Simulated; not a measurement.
`O[SiH](O)S` + `[CH3][Al]([AlH2])[CH2]Cl` → `O[SiH](S)CCl` + `[CH3][Al]([OH])[AlH2]`  (redistribution)

Program: an electronic-structure code. Geometries: PBE0-D4/def2-TZVP. ΔE: electronic, gas phase. CBS: MP2 limit from def2 TZ/QZ plus the TZ coupled-cluster correction, frozen cores. DFT in def2-TZVPP. One conformer a species, not always the lowest. Close contacts that the SMILES don't draw, and that count in the energies: Cl···Al 2.50 Å in `[CH3][Al]([AlH2])[CH2]Cl`.

**Question.** Is it downhill or uphill in electronic energy at CCSD(T)/CBS, and by how much? (Best estimate.)

**Answer.** The program gave: Downhill: ΔE = -0.23 eV.

**Question.** What do these levels give: PBE-D4, ωB97X-V, ωB97M-V, r2SCAN, PBE0, MP2/def2-TZVPP, CCSD(T)/def2-TZVPP, HF/def2-QZVPP, MP2/def2-QZVPP, SCS-MP2/def2-QZVPP, HF/CBS(def2), CCSD/CBS(def2)? (Best estimate.)

**Answer.** Computed: PBE-D4 -0.24, ωB97X-V -0.24, ωB97M-V -0.21, r2SCAN -0.20, PBE0 -0.21, MP2/def2-TZVPP -0.24, CCSD(T)/def2-TZVPP -0.22, HF/def2-QZVPP -0.22, MP2/def2-QZVPP -0.25, SCS-MP2/def2-QZVPP -0.25, HF/CBS(def2) -0.22, CCSD/CBS(def2) -0.24 eV.

Largest T1 diagnostic among the species: 0.012.

Wall times of runs on species here (8 to 12 atoms): PBE-D4/def2-TZVPP single point (4 runs), 2.3 to 5.5 s each; PBE0-D4/def2-TZVP vibrational analysis (3 runs), 1.8 to 3 min each. They ran on 2 to 4 threads of various AMD EPYC and Arm Neoverse processors (where recorded). Some hosts were shared, and the program was a development build.
